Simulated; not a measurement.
Reaction (ligand exchange at the Al–I bond): `[F][Al]([F])[I]` + `CCO` → `CC[O][Al]([F])[F]` + HI

Gas-phase electronic energies from the program, PBE0-D4/def2-TZVP geometries. CBS: MP2 limit from def2 TZ/QZ plus the TZ coupled-cluster correction, frozen cores. Functionals use def2-TZVPP. B3LYP here is the variant with VWN-RPA as its local correlation; programs differ in this. HSE06 is defined as in plane-wave codes. Elements past krypton have def2 core potentials. For I outer-core shells are correlated without core-valence functions, which leaves a few kJ/mol of doubt a bond. Each species was taken in one conformer, which may not be the lowest.

`[F][Al]([F])[I]`:

Cartesian coordinates in Å:
```
F 0.116 0.305 -1.707
Al -0.085 -0.099 -0.137
F -1.039 -1.375 0.222
I 1.008 1.169 1.622
```

`CCO`:

Cartesian coordinates in Å:
```
C -0.795 -0.093 -0.440
C 0.641 0.200 -0.062
O 0.828 0.319 1.333
H -0.911 -0.129 -1.527
H -1.461 0.677 -0.046
H -1.117 -1.060 -0.042
H 0.955 1.158 -0.482
H 1.307 -0.569 -0.481
H 0.552 -0.504 1.745
```

`CC[O][Al]([F])[F]`:

Z-matrix (Å, degrees):
```
C
C 1 1.512
H 1 1.094 2 111.0
H 1 1.093 2 110.6 3 -120.6
H 1 1.093 2 110.5 3 119.8
O 2 1.406 1 112.6 3 61.4
H 2 1.095 1 110.1 3 -178.7
H 2 1.097 1 110.0 3 -61.0
Al 6 1.662 2 138.0 1 -44.8
F 9 1.635 6 119.3 2 175.6
F 9 1.640 6 123.0 2 -5.0
```

HI:

```xyz
2

I    -0.130   -0.553   -0.571
H     0.130    0.553    0.571
```

(1) Is it downhill or uphill in electronic energy at CCSD(T)/CBS, and by how much? (An estimate is asked.)

(2) What do these levels give: revPBE-D4, B97M-V, HSE06-D4, ωB97X-V, r2SCAN, PBE0, B3LYP, CCSD/def2-SVP, HF/def2-QZVPP, MP2/def2-QZVPP, SCS-MP2/def2-QZVPP, HF/CBS(def2)? (Estimate.)

Largest T1 diagnostic among the species: 0.012.

Results:

(1) The calculation gave: Uphill: ΔE = +0.17 eV.

(2) The calculation gave: revPBE-D4 0.18, B97M-V 0.09, HSE06-D4 0.22, ωB97X-V 0.13, r2SCAN 0.15, PBE0 0.23, B3LYP 0.09, CCSD/def2-SVP 0.03, HF/def2-QZVPP 0.14, MP2/def2-QZVPP 0.19, SCS-MP2/def2-QZVPP 0.14, HF/CBS(def2) 0.14 eV.

Leaving LDA and LC-ωPBE aside and taking each functional with its dispersion term where it has one, the values, not all of them listed here, spread over 0.19 eV, from CAM-B3LYP-D4 to HSE06-D4. LDA lies −0.09 eV from PBE without D4. At CCSD(T), def2-SVP lies −0.14 eV from the extrapolated value and def2-TZVPP −0.07 eV.

Wall times of runs on species here (2 to 11 atoms): revPBE-D4/def2-TZVPP single point (4 runs), 0.3 to 1.8 s each on 2 to 4 threads; PBE0-D4/def2-TZVPP single point (4 runs), 0.35 to 2.5 s each on 2 to 4 threads; LC-wPBE/def2-TZVPP single point, 2.3 s on 4 threads; wB97X-V/def2-TZVPP single point (4 runs), 0.9 to 7 s each on 2 to 4 threads; PBE0-D4/def2-TZVP relaxation (4 runs), 2 to 42 s each on 2 to 4 threads; PBE0-D4/def2-TZVP vibrational analysis (4 runs), 3.6 s to 2.4 min each on 2 to 4 threads. They ran on AMD EPYC 7R13 or Arm Neoverse V2 (where recorded). Some hosts were shared, and the program was a development build.
